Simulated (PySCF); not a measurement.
**Run record: C38H44**

The script drives PySCF SCF with an in-house response code with single-precision fitted integrals, so total energies wander by about 1e-6 Eh between cycles (the fitting error itself is about 1e-3 Eh and cancels in differences); atoms count from 0. Kgrid is the grid level of the response kernel; vcut the energy (Eh) above which virtual orbitals leave the response; delta the states run by ΔSCF (the anion only where the lumo is low enough to bind); pop asks for populations, which are stored and not printed; grid is the SCF grid level (2 if not given).

The basis has no diffuse functions, so the polarisability comes out too low. Without diffuse functions Rydberg states are missing, so unbound LUMOs, wide gaps and states within about 2 eV of the ionisation energy come out too high, and electron affinities are rough.

Job and coordinates (Å):

```
{"job": {"kind": "uv", "basis": "6-31G*", "grid": 1, "kgrid": 0, "vcut": 1.5, "nstates": 6, "ntriplets": 2, "tda": true, "delta": [], "pop": true, "xc": "wB97X-D"}, "charge": 0, "multiplicity": 1}
C     -1.879572     1.009562    -0.580497
C     -0.115326    -0.838014    -0.628023
C     -0.092550     1.012751    -2.359615
C     -0.939494    -1.751972    -1.558033
C     -0.035984    -2.599058    -2.454006
C     -0.079926    -0.831512     2.942474
C     -1.853745    -0.848805     1.176428
C     -0.115599     0.954748     1.160807
C     -1.010571     0.063848     0.274443
C     -0.951712    -1.716857     2.052169
C     -0.042406    -2.608822     1.205245
C     -1.820707     4.562493    -0.629388
C     -0.093948     2.746477    -0.597122
C     -1.859255     2.776983    -2.365986
C     -0.988874     1.879218    -1.482501
C     -2.721855     3.688197    -1.499090
C     -3.610736     2.827687    -0.606157
C     -1.827935     2.803278     1.157008
C     -0.953794     3.672894     0.257944
C     -0.945866     1.915923     2.026792
C     -2.739187     1.941507     0.283070
C      1.647655     0.938830    -0.606647
C      3.445512    -0.760150    -0.663293
C      1.661636    -0.794389    -2.413955
C      2.567334    -1.652580    -1.530816
C      0.840263    -1.704060    -3.323537
C      0.765737     0.068922    -1.511761
C      1.693334    -2.571341    -0.671986
C      0.868491    -3.470079    -1.591648
C      0.804128    -1.672389     3.857675
C      1.681261    -0.826492     1.156313
C      2.551914     0.063361     0.258556
C      2.559721    -1.658040     2.105290
C      0.801128    -1.726107     0.262550
C      0.771564     0.056921     2.032025
C      1.703137    -2.549624     2.998014
C      0.828496    -3.454860     2.136756
C      0.769998     1.827943     0.265668
H     -2.555195     0.416488    -1.206374
H     -0.710127     0.467621    -3.070630
H      0.569879     1.660623    -2.942325
H     -1.598653    -1.156660    -2.188001
H     -1.577119    -2.421721    -0.983690
H     -0.662838    -3.233258    -3.093164
H     -0.718803    -0.209408     3.576073
H     -2.509313    -1.475522     0.570220
H     -2.499308    -0.261863     1.828400
H     -1.582845    -2.355571     2.684312
H     -0.671106    -3.290243     0.627101
H     -1.186484     5.188945    -1.261267
H     -2.429153     5.223067    -0.006829
H      0.561004     3.353202    -1.235783
H     -1.217296     3.379127    -3.014413
H     -2.494221     2.159958    -3.007222
H     -3.344890     4.324535    -2.138600
H     -4.265039     2.204299    -1.221210
H     -4.245384     3.464675     0.015476
H     -2.441760     3.446600     1.799770
H     -0.304269     4.301211     0.880124
H     -1.575342     1.383826     2.737172
H     -0.260353     2.540385     2.607483
H     -3.400599     1.348082     0.922313
H      2.279968     1.576053    -1.238662
H      4.024604    -0.086960    -1.301443
H      4.158494    -1.357589    -0.094168
H      2.282384    -0.131480    -3.030311
H      3.207278    -2.272676    -2.170706
H      0.232111    -1.119935    -4.015003
H      1.513713    -2.318688    -3.926709
H      2.351159    -3.208313    -0.076351
H      0.279779    -4.183840    -1.014126
H      1.541887    -4.048211    -2.230348
H      0.183289    -2.290788     4.510806
H      1.408397    -1.018029     4.491125
H      3.176030     0.705970     0.892694
H      3.148520    -0.975197     2.724692
H      3.264358    -2.277386     1.552646
H      1.408946     0.698960     2.654899
H      2.352326    -3.159506     3.637817
H      0.179561    -4.054331     2.781514
H      1.444056    -4.149853     1.564276
H      1.416600     2.444305     0.904659
```

Command:

```bash
OMP_NUM_THREADS=4 python large_run.py task.json out
```

Question: What does the program print?

Answer: 
```
start: PBE on a coarse grid of 60926 points
cycle   1  E = -1472.6028818383  dE =  6.095e+00  |g| = 1.285e+00  |ddm| = 8.902e+00
cycle   2  E = -1471.5236930706  dE =  1.079e+00  |g| = 2.453e+00  |ddm| = 5.700e+00
cycle   3  E = -1473.0296867096  dE = -1.506e+00  |g| = 4.672e-01  |ddm| = 4.474e+00
cycle   4  E = -1473.0731000228  dE = -4.341e-02  |g| = 1.449e-01  |ddm| = 8.215e-01
cycle   5  E = -1473.0775262336  dE = -4.426e-03  |g| = 4.273e-02  |ddm| = 2.336e-01
cycle   6  E = -1473.0778605796  dE = -3.343e-04  |g| = 1.935e-02  |ddm| = 8.051e-02
cycle   7  E = -1473.0779489487  dE = -8.837e-05  |g| = 2.694e-03  |ddm| = 2.606e-02
final grid: 256695 points
cycle   8  E = -1474.2103828224  dE = -2.261e-02  |g| = 5.375e-02  |ddm| = 9.463e-01
cycle   9  E = -1474.2111538440  dE = -7.710e-04  |g| = 4.517e-02  |ddm| = 2.196e-01
cycle  10  E = -1474.2116060190  dE = -4.522e-04  |g| = 1.213e-02  |ddm| = 7.141e-02
cycle  11  E = -1474.2116381145  dE = -3.210e-05  |g| = 6.108e-03  |ddm| = 3.249e-02
cycle  12  E = -1474.2116482169  dE = -1.010e-05  |g| = 8.341e-04  |ddm| = 8.640e-03
cycle  13  E = -1474.2116473519  dE =  8.650e-07  |g| = 3.238e-04  |ddm| = 1.628e-03
cycle  14  E = -1474.2116464203  dE =  9.315e-07  |g| = 6.656e-05  |ddm| = 6.374e-04
converged SCF energy = -1474.2116464203

Static polarisability (au): isotropic 321.239, principal 285.453 319.253 359.012

Singlet excitations
state   eV       nm        f      main configurations
  1   8.3892    147.8   0.00119   H->L 0.78
  2   8.5959    144.2   0.00573   H->L+1 0.57, H->L+2 0.09
  3   8.6618    143.1   0.00071   H-1->L 0.65
  4   8.7039    142.4   0.00146   H->L+2 0.39, H-2->L 0.24, H->L+1 0.09
  5   8.7591    141.5   0.00618   H-2->L 0.39, H->L+2 0.34
  6   8.9075    139.2   0.05270   H-1->L+1 0.38, H->L+3 0.16, H-1->L+2 0.10

Triplet excitations (Tamm-Dancoff, eV): 8.2285 8.4388
```

The run took 7.6 min of wall time on 4 threads of Arm Neoverse N1 (shared host), peak memory 2.9 GiB.
